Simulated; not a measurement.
These are the eigenvalues of the occupied orbitals of an atom or ion with whole-number occupations (Ry). Calculated with a radial shooting solver on a logarithmic mesh with Libxc functionals: scalar-relativistic Kohn-Sham, PBE, spin-polarised, spherical densities, finite nucleus; Fermi nuclear charge, rms radius of each element as measured or else 0.836 A^(1/3) + 0.57 fm.

orbital  eigenvalue
1s up     -15969.54
1s down   -15969.54
2s up     -3327.584
2s down   -3327.584
2p up     -2412.362
2p down   -2412.362
3s up     -902.4120
3s down   -902.4115
3p up     -659.8456
3p down   -659.8451
3d up     -526.3946
3d down   -526.3942
4s up     -264.4763
4s down   -264.4757
4p up     -186.1702
4p down   -186.1695
4d up     -135.5168
4d down   -135.5162
4f up     -90.30720
4f down   -90.30657
5s up     -72.39821
5s down   -72.39702
5p up     -46.03123
5p down   -46.03016
5d up     -27.24389
5d down   -27.24257
6s up     -15.14617
6s down   -15.14316
5f up     -10.30308
5f down   -10.30129
6p up      -7.57710
6p down    -7.57449
6d up      -2.29532
6d down    -2.28696
7s up      -1.81816
7s down    -1.79138
7p up      -0.47104
7p down    -0.43132

Which element is it, and in what charge state? The configuration may be excited. Open shells, if any, are filled with parallel spins first.

Answer. Z = 117, tennessine, charge 0: Ts in [Rn] 5f14 6d10 7s2 7p5. The list shows which subshells hold electrons but not how many an open one holds; the 1s level, -7984.8 hartree, gives Z - s = 126.4 by -(Z - s)^2/2, which with screening and relativity narrows Z to a few neighbours, and the depths of the outer levels then fix element, charge and occupations together.

The calculation behind this took 0.5 s of wall time on one thread (processor not recorded).
